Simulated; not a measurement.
Consider the redistribution: `O[SiH2]O[SiH]1C=C1` + `F[SiH2]Cl` → `F[SiH]1C=C1` + `O[SiH2]O[SiH2]Cl`.

Gas-phase electronic energies from the program, PBE0-D4/def2-TZVP geometries. CBS: MP2 limit from def2 TZ/QZ plus the TZ coupled-cluster correction, frozen cores. This one scheme is used for every species. DFT in def2-TZVPP. B3LYP here is the variant with VWN-RPA as its local correlation; programs differ in this. Each species was taken in one conformer, which may not be the lowest.

`O[SiH2]O[SiH]1C=C1`:

Cartesian coordinates in Å:
```
O 1.096 0.669 -2.587
Si -0.318 0.989 -1.824
O -0.300 0.488 -0.271
Si -0.422 -0.789 0.735
C -0.443 -0.596 2.510
C 0.732 -1.077 2.068
H 1.873 1.165 -2.327
H -1.345 0.249 -2.589
H -0.583 2.447 -1.784
H -1.130 -1.873 0.025
H -0.824 -0.328 3.489
H 1.663 -1.344 2.556
```

`F[SiH2]Cl`:

Z-matrix (Å, degrees):
```
Si
F 1 1.589
Cl 1 2.036 2 108.8
H 1 1.475 2 108.3 3 -118.2
H 1 1.475 2 108.3 3 118.2
```

`F[SiH]1C=C1`:

```xyz
7

F    -0.417    2.116   -0.535
Si    0.033    0.592   -0.678
C     0.620   -0.360    0.707
C    -0.635   -0.697    0.352
H     0.470    0.437   -2.076
H     1.292   -0.687    1.491
H    -1.363   -1.400    0.740
```

`O[SiH2]O[SiH2]Cl`:

```xyz
10

O    -1.648    1.125   -0.562
Si   -0.051    1.409   -0.359
O     0.817    0.014   -0.312
Si    0.746   -1.522    0.193
Cl   -0.782   -1.725    1.566
H    -2.126    0.709    0.159
H     0.389    2.172   -1.542
H     0.208    2.132    0.911
H     0.441   -2.431   -0.931
H     2.004   -1.881    0.877
```

```json
{"level": "PBE-D4", "ΔE (kJ/mol)": "-7.4", "difference from CCSD(T)/CBS": "-0.7"}
{"level": "r2SCAN-D4", "ΔE (kJ/mol)": "-7.3", "difference from CCSD(T)/CBS": "-0.6"}
{"level": "PBE0-D4", "ΔE (kJ/mol)": "-7.6", "difference from CCSD(T)/CBS": "-0.9"}
{"level": "B3LYP-D4", "ΔE (kJ/mol)": "-8.3", "difference from CCSD(T)/CBS": "-1.6"}
{"level": "ωB97M-V", "ΔE (kJ/mol)": "-8.2", "difference from CCSD(T)/CBS": "-1.5"}
{"level": "B2PLYP", "ΔE (kJ/mol)": "-5.4", "difference from CCSD(T)/CBS": "1.3"}
{"level": "r2SCAN", "ΔE (kJ/mol)": "-7.0", "difference from CCSD(T)/CBS": "-0.3"}
{"level": "PBE0", "ΔE (kJ/mol)": "-5.8", "difference from CCSD(T)/CBS": "0.9"}
{"level": "B3LYP", "ΔE (kJ/mol)": "-4.8", "difference from CCSD(T)/CBS": "1.9"}
{"level": "HF/def2-TZVPP", "ΔE (kJ/mol)": "-5.6", "difference from CCSD(T)/CBS": "1.1"}
{"level": "MP2/def2-TZVPP", "ΔE (kJ/mol)": "-6.0", "difference from CCSD(T)/CBS": "0.7"}
{"level": "SCS-MP2/def2-TZVPP", "ΔE (kJ/mol)": "-5.6", "difference from CCSD(T)/CBS": "1.1"}
{"level": "CCSD(T)/def2-TZVPP", "ΔE (kJ/mol)": "-6.0", "difference from CCSD(T)/CBS": "0.7"}
{"level": "MP2/def2-QZVPP", "ΔE (kJ/mol)": "-6.2", "difference from CCSD(T)/CBS": "0.5"}
{"level": "HF/CBS(def2)", "ΔE (kJ/mol)": "-5.0", "difference from CCSD(T)/CBS": "1.7"}
{"level": "CCSD/CBS(def2)", "ΔE (kJ/mol)": "-6.6", "difference from CCSD(T)/CBS": "0.1"}
{"level": "CCSD(T)/CBS", "ΔE (kJ/mol)": "-6.7", "difference from CCSD(T)/CBS": "0"}
```

Largest T1 diagnostic among the species: 0.012.

The D4 term adds −3.5 kJ/mol with B3LYP and −1.8 kJ/mol with PBE0; it sums over pairs of atoms, weighted by their polarisabilities, and B3LYP, whose exchange is more repulsive, gets the larger term.

CCSD(T)/CBS has its own doubt, a few kJ/mol and more with outer-core shells, so smaller differences from it don't rank the levels.

Wall times of runs on species here (5 to 12 atoms): PBE-D4/def2-TZVPP single point (4 runs), 1.2 to 3.5 s each on 2 to 4 threads; B3LYP-D4/def2-TZVPP single point (4 runs), 1.8 to 7 s each on 2 to 4 threads; B97M-V/def2-TZVPP single point (3 runs), 3.4 to 9 s each on 2 to 4 threads; CCSD(T)/def2-QZVPP single point, 14 s on one NVIDIA H100 GPU, with 2 threads; PBE0-D4/def2-TZVP relaxation (4 runs), 10 to 95 s each on 2 to 4 threads; CCSD(T)/def2-TZVPP single point (4 runs), 6.5 s to 6 min each on 2 to 4 threads. They ran on various AMD EPYC, Arm Neoverse and Intel Xeon processors (where recorded). Some hosts and some GPUs were shared, so the times are rough. The program was a development build.
